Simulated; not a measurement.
A set of 12 reactions (redistribution), with CCSD(T)/CBS values in kJ/mol:

```csv
reaction,ΔE
`[CH3][Sb]([CH3])[SH]` + `[NH2][Ga]([NH2])[OH]` → `[CH3][Sb]([NH2])[SH]` + `[CH3][Ga]([NH2])[OH]`,25.6
`C[Se][AlH][F]` + `C[SiH2]S[SiH](Cl)Cl` → `C[Se][Al]([F])[Cl]` + `C[SiH2]S[SiH2]Cl`,-58.0
`[OH][Ga]([F])[CH2][SiH3]` + `O[Si](O)(Cl)Cl` → `O[Si]([SiH3])(Cl)Cl` + `O[CH2][Ga]([OH])[F]`,239.7
`CS[SiH2][SeH]` + `C[O][Mg][SH]` → `CO[SiH2][SeH]` + `C[S][Mg][SH]`,-24.0
`F[SiH2][InH2]` + `C[SiH](N)Br` → `N[SiH2][InH2]` + `C[SiH](F)Br`,1.2
`[OH][Al]([Cl])[Cl]` + `OC(F)([SiH3])[SeH]` → `[Cl][Al]([Cl])[SeH]` + `OC(O)(F)[SiH3]`,0.2
`COB(C)O` + `CNBCBr` → `COB(O)Br` + `CCBNC`,-75.5
`COB(O)Cl` + `N[Si]S` → `COB(O)S` + `N[Si]Cl`,-12.6
`FB(Cl)C[SiH3]` + `FC(F)(F)O[SiH](Cl)Cl` → `FB(Cl)OC(F)(F)F` + `[SiH3]C[SiH](Cl)Cl`,-4.3
`[F][AlH2]` + `[CH3][Al]([Cl])[BH]O` → `O[BH][AlH][F]` + `[CH3][AlH][Cl]`,2.1
`S=CCB1C[SiH2]1` + `N[SiH2][SiH3]` → `NB1C[SiH2]1` + `[SiH3][SiH2]CC=S`,-82.4
`[OH][GeH2][NH][SiH](O)F` + `C[SiH2]N` → `N[SiH2][SiH](O)F` + `C[NH][GeH2][OH]`,199.7
```

Gas-phase electronic energies from the program, PBE0-D4/def2-TZVP geometries. CCSD(T)/CBS adds triple-zeta CCSD(T) − MP2 to the extrapolated MP2 energy (def2 sets, frozen cores). Small cases extrapolate CCSD(T) itself. DFT in def2-TZVPP. B3LYP here is the variant with VWN-RPA as its local correlation; programs differ in this. Elements past krypton have def2 core potentials. For Br, Ga, Ge, In, Mg, Sb, Se outer-core shells are correlated without core-valence functions, which leaves a few kJ/mol of doubt a bond. Scalar relativity is left out up to krypton. One conformer a species, not always the lowest.

Problem. Give the mean, mean absolute and largest difference (level minus CCSD(T)/CBS, kJ/mol) for: B3LYP-D4, ωB97M-V, B2PLYP, PBE, B3LYP, HF/def2-TZVPP, SCS-MP2/def2-TZVPP, CCSD/def2-TZVPP, CCSD(T)/def2-TZVPP, HF/def2-QZVPP, MP2/def2-QZVPP, SCS-MP2/def2-QZVPP, MP2/CBS(def2), CCSD/CBS(def2). (An estimate is asked.)

Solution. Computed: 
```tsv
level	mean	mean absolute	largest
B3LYP-D4	-2.4	4.6	-18.8
ωB97M-V	-1.3	2.7	-4.8
B2PLYP	-1.4	2.1	-6.3
PBE	-7.2	8.9	-39.7
B3LYP	-3.9	5.1	-19.9
HF/def2-TZVPP	-2.5	7.9	-22.3
SCS-MP2/def2-TZVPP	1.2	2.1	7.0
CCSD/def2-TZVPP	-0.7	2.1	-7.0
CCSD(T)/def2-TZVPP	-0.6	1.5	-5.3
HF/def2-QZVPP	-1.9	8.0	-20.9
MP2/def2-QZVPP	2.9	3.8	14.0
SCS-MP2/def2-QZVPP	1.9	2.3	8.3
MP2/CBS(def2)	2.9	4.0	13.7
CCSD/CBS(def2)	-0.1	1.2	-2.7
```

The largest T1 diagnostic in the set is 0.016, for `S=CCB1C[SiH2]1` (customary mark 0.02).

CCSD(T)/CBS is a level of theory with its own doubt, and the functionals carry their triple-zeta basis error, so these figures describe this set and don't rank the functionals.

Wall-clock times of runs on species here (4 to 15 atoms): PBE0-D4/def2-TZVPP single point (48 runs), 0.3 to 7.5 s each on 2 to 4 threads, plus one NVIDIA H100 GPU for 3 of the runs; wB97M-V/def2-TZVPP single point (48 runs), 1.1 to 22 s each on 2 to 4 threads, plus one NVIDIA H100 GPU for 3 of the runs; CCSD(T)/def2-QZVPP single point (7 runs), 4.2 s to 6.5 min each on 2 to 4 threads, plus one NVIDIA H100 GPU for 4 of the runs; PBE0-D4/def2-TZVP vibrational analysis (26 runs), 3 s to 4 min each on 2 to 4 threads, plus one NVIDIA H100 GPU for one of the runs. They ran on various AMD EPYC, Arm Neoverse and Intel Xeon processors (where recorded). Some hosts and some GPUs were shared with other jobs. The program was a development build.
